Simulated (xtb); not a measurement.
xtb was given this input:
```
$ xtb mol.xyz --gfn 1 --chrg 1 --uhf 1 --gbsa methanol --json

# file mol.xyz
16

B      0.00567934    -0.00429445     0.00143635
O      0.81387960     0.96705062     0.51017150
C      0.83120986     2.30819714     0.14169848
H      0.66266147     2.91315135     1.04456416
H      1.84844245     2.55815838    -0.19393716
H      0.09777583     2.54491792    -0.62957265
O      0.10173792    -1.28178914     0.46415876
C      0.97107655    -1.74423266     1.44674937
H      0.37109627    -2.20133857     2.24727767
H      1.56503160    -2.56514410     1.01911883
H      1.61702603    -0.96049626     1.84334560
O     -0.89861146     0.30188995    -0.97023060
C     -1.78464909    -0.57682729    -1.58448765
H     -1.70271370    -1.59547004    -1.20438019
H     -2.80373653    -0.18643051    -1.44793124
H     -1.60112840    -0.54629458    -2.66856327
```

**Question.** What is the computed total energy (GFN1-xTB with GBSA(methanol) (xtb 6.7.1))?

**Answer.** -26.3653 Eh

**Question.** Estimate the partial charges in atom order that GFN1-xTB with GBSA(methanol) returns for this input.

**Answer.** B1 0.74, O2 -0.42, C3 0.19, H4 0.12, H5 0.12, H6 0.07, O7 -0.42, C8 0.19, H9 0.12, H10 0.12, H11 0.07, O12 -0.42, C13 0.19, H14 0.07, H15 0.12, H16 0.12

The three methoxy groups come out alike because the cation's hole is smeared over two nearly degenerate levels (occupations of 1.5 each) at this fixed, nearly threefold-symmetric geometry, which isn't relaxed for the cation at this level. A Jahn–Teller distortion could make them differ.
